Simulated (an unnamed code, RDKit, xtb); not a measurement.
System: disilylmethane, CH8Si2, charge 0, multiplicity 1. SMILES: C([SiH3])[SiH3]

Atoms: Si1, C2, Si3, H4, H5, H6, H7, H8, H9, H10, H11. Bonds: Si1-C2, Si1-H4, Si1-H5, Si1-H6, C2-Si3, C2-H7, C2-H8, Si3-H9, Si3-H10, Si3-H11.

Optimised bond lengths (Å) and angles (degrees) at several levels: GFN-FF with xtb; MMFF94 with RDKit; UFF with RDKit; GFN1-xTB with xtb; GFN2-xTB with xtb; B3LYP-D3(BJ)/def2-TZVP with the unnamed code.

```
coordinate  GFN-FF  MMFF94    UFF  GFN1-xTB  GFN2-xTB  B3LYP-D3(BJ)/def2-TZVP
----------  ------  ------  -----  --------  --------  ----------------------
Si1-C2       1.884   1.843  1.867     1.902     1.898                       …
Si1-H4       1.468   1.484  1.470     1.454     1.467                       …
C2-Si3       1.884   1.843  1.867     1.902     1.898                       …
C2-H7        1.088   1.095  1.109     1.106     1.091                       …
C2-Si1-H4    112.2   109.3  109.3     110.2     109.6                       …
C2-Si1-H5    111.1   111.6  109.5     110.7     109.9                       …
C2-Si1-H6    111.1   111.6  109.5     110.7     109.9                       …
H4-Si1-H5    107.7   107.4  109.4     108.3     108.9                       …
Si1-C2-Si3   114.7   106.5  109.6     115.7     115.6                       …
```

### Question
Complete the blanks.

### Answer

- Si1-C2, B3LYP-D3(BJ)/def2-TZVP: 1.877
- Si1-H4, B3LYP-D3(BJ)/def2-TZVP: 1.483
- C2-Si3, B3LYP-D3(BJ)/def2-TZVP: 1.877
- C2-H7, B3LYP-D3(BJ)/def2-TZVP: 1.094
- C2-Si1-H4, B3LYP-D3(BJ)/def2-TZVP: 111.0
- C2-Si1-H5, B3LYP-D3(BJ)/def2-TZVP: 110.2
- C2-Si1-H6, B3LYP-D3(BJ)/def2-TZVP: 110.1
- H4-Si1-H5, B3LYP-D3(BJ)/def2-TZVP: 108.5
- Si1-C2-Si3, B3LYP-D3(BJ)/def2-TZVP: 115.1
